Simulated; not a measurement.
CH4FGaSe, SMILES `C[Se][GaH][F]` at its PBE0-D4/def2-TZVP geometry, where that method's forces vanish. Total charge 0; spin multiplicity 1.

```xyz
8

C     0.2607    0.9093    1.0670
Se   -0.8747    1.0565   -0.5296
Ga   -0.4485   -1.0124   -1.4253
F     0.6716   -1.9573   -0.4431
H     0.9977    1.7079    1.0269
H     0.7536   -0.0594    1.0850
H    -0.3754    1.0263    1.9411
H    -0.9850   -1.6708   -2.7220
```

(1) What forces (eV/Å) does r2SCAN-D4/def2-TZVPP give on these atoms? (Best estimate.)

Answers

(1) Computed: 
```
C1   0.122 -0.013  0.170
Se2 -0.083 -0.037 -0.151
Ga3 -0.050 -0.021 -0.092
F4  -0.012  0.020 -0.004
H5  -0.022 -0.020  0.000
H6  -0.017  0.023 -0.007
H7   0.015 -0.002 -0.025
H8   0.046  0.050  0.108
```

Wall times of runs on this molecule (8 atoms): PBE0-D4/def2-TZVPP single point, 3.6 s; PBE0-D4/def2-TZVP vibrational analysis, 2.2 min. They ran on 4 threads (processor not recorded). The program was a development build.
